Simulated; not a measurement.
The numbers below are computed, except where a source is named.
Fr4+, configuration [Xe] 4f14 5d10 6p3 5f2 (not the ground configuration).

Level of theory: scalar-relativistic Kohn-Sham, SOGGA, spin-polarised, spherical densities, finite nucleus; open shells are filled with parallel spins first (spin-orbit coupling, left out, can overturn this in heavy ions); Fermi nuclear charge, rms radius 5.6951 fm (a radial shooting solver on a logarithmic mesh with Libxc functionals).

Energy parts (eV):
| part | energy |
|---|---|
| total | -659473.93 |
| kinetic | 758511.62 |
| electron-nucleus | -1652656.36 |
| Hartree | 246092.55 |
| exchange-correlation | -11421.74 |

Orbitals (lengths in bohr, moments of r in powers of bohr; <r^-3> diverges for s and p1/2):
| orbital | occ. | eigenvalue (eV) | <r^2> | <r^4> | <r> | <r^-3> |
|---|---|---|---|---|---|---|
| 1s up | 1 | -101318.8 | 0.0003058 | 2.627e-07 | 0.01481 | - |
| 1s down | 1 | -101318.7 | 0.0003058 | 2.627e-07 | 0.01481 | - |
| 2s up | 1 | -18572.46 | 0.004602 | 0.00003693 | 0.06224 | - |
| 2s down | 1 | -18572.41 | 0.004602 | 0.00003693 | 0.06224 | - |
| 2p up | 3 | -15716.44 | 0.004006 | 0.00003195 | 0.05719 | 37580 |
| 2p down | 3 | -15716.37 | 0.004006 | 0.00003195 | 0.05719 | 37580 |
| 3s up | 1 | -4613.022 | 0.02950 | 0.001312 | 0.1605 | - |
| 3s down | 1 | -4612.873 | 0.02950 | 0.001311 | 0.1605 | - |
| 3p up | 3 | -3807.647 | 0.03103 | 0.001507 | 0.1635 | 8917 |
| 3p down | 3 | -3807.490 | 0.03103 | 0.001507 | 0.1635 | 8917 |
| 3d up | 5 | -3045.946 | 0.02575 | 0.001158 | 0.1484 | 1039 |
| 3d down | 5 | -3045.815 | 0.02575 | 0.001158 | 0.1484 | 1039 |
| 4s up | 1 | -1147.610 | 0.1384 | 0.02749 | 0.3503 | - |
| 4s down | 1 | -1147.446 | 0.1384 | 0.02748 | 0.3503 | - |
| 4p up | 3 | -883.8255 | 0.1598 | 0.03740 | 0.3752 | 2270 |
| 4p down | 3 | -883.6631 | 0.1598 | 0.03739 | 0.3751 | 2270 |
| 4d up | 5 | -597.3735 | 0.1764 | 0.04836 | 0.3914 | 237.8 |
| 4d down | 5 | -597.1977 | 0.1764 | 0.04833 | 0.3913 | 237.8 |
| 4f up | 7 | -286.3217 | 0.1862 | 0.06411 | 0.3970 | 51.12 |
| 4f down | 7 | -286.1061 | 0.1861 | 0.06396 | 0.3969 | 51.14 |
| 5s up | 1 | -263.2413 | 0.6287 | 0.5593 | 0.7498 | - |
| 5s down | 1 | -262.6425 | 0.6271 | 0.5553 | 0.7490 | - |
| 5p up | 3 | -185.2264 | 0.8068 | 0.9422 | 0.8474 | 486.0 |
| 5p down | 3 | -184.4302 | 0.8013 | 0.9254 | 0.8449 | 488.7 |
| 5d up | 5 | -99.2787 | 1.210 | 2.268 | 1.031 | 38.47 |
| 5d down | 5 | -97.8536 | 1.181 | 2.142 | 1.019 | 39.37 |
| 6s up | 0 | -68.4718 | 3.136 | 13.80 | 1.680 | - |
| 6s down | 0 | -64.3475 | 3.080 | 13.40 | 1.663 | - |
| 6p up | 3 | -49.8196 | 4.406 | 27.41 | 1.990 | 82.82 |
| 6p down | 0 | -45.2831 | 4.411 | 27.80 | 1.989 | 84.13 |
| 6d up | 0 | -29.8244 | 7.822 | 88.21 | 2.644 | 5.810 |
| 5f up | 2 | -29.2727 | 4.061 | 29.54 | 1.853 | 2.492 |
| 5f down | 0 | -25.5724 | 3.908 | 28.78 | 1.807 | 2.804 |

The highest occupied level is 5f up at -29.273 eV. The configuration is held as typed, so some empty levels lie below it. The electron density at the nucleus is 4.451e+06 e/bohr^3 (large components only). The spin density at the nucleus is -9.683 e/bohr^3 (1s -2.513, 2s 0.698, 3s -0.675, 4s 1.580, 5s -8.774). Spin moment in Bohr magnetons: 5.

Run on one thread of a shared host, so times are rough (Arm Neoverse V2): 0.3 s of CPU time, 0.3 s wall, 15 iterations on 2228 mesh points.
